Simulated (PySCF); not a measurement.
## Radial density of Po⁷⁸⁺ (polonium, charge +78)

UHF, [He] 2s2 2p2, high-spin 3P determinant. All numbers are calculated (PySCF 2.14, no relativity, point nucleus, in an even-tempered Gaussian basis (17 s from 62 bohr⁻², ratio 2.2; 10 p from 80 bohr⁻², ratio 2.2; 5 d from 290 bohr⁻², ratio 2.4; 5 f from 440 bohr⁻², ratio 2.4; 4 g from 660 bohr⁻², ratio 2.4)).

```
r (bohr)  4πr²ρ (e/bohr)  4πr²(ρα − ρβ)
0.000297          0.4395         0.0000
0.000499           1.202         0.0000
0.000839           3.211         0.0001
 0.00141           8.252         0.0010
 0.00237           19.85         0.0080
 0.00399           42.75         0.0567
 0.00672           76.37         0.3617
  0.0113           99.80         1.9805
  0.0190           80.43         8.3799
  0.0320           50.22        23.1189
  0.0538           61.04        31.1885
  0.0904           32.45        12.6378
   0.152           2.063         0.6763
   0.256        0.005055         0.0013
```

A non-relativistic calculation at this Z misses sizeable relativistic shifts. Spin-orbit coupling is strong in this species (close to jj coupling), so the high-spin LS determinant is a model state, not a physical level.
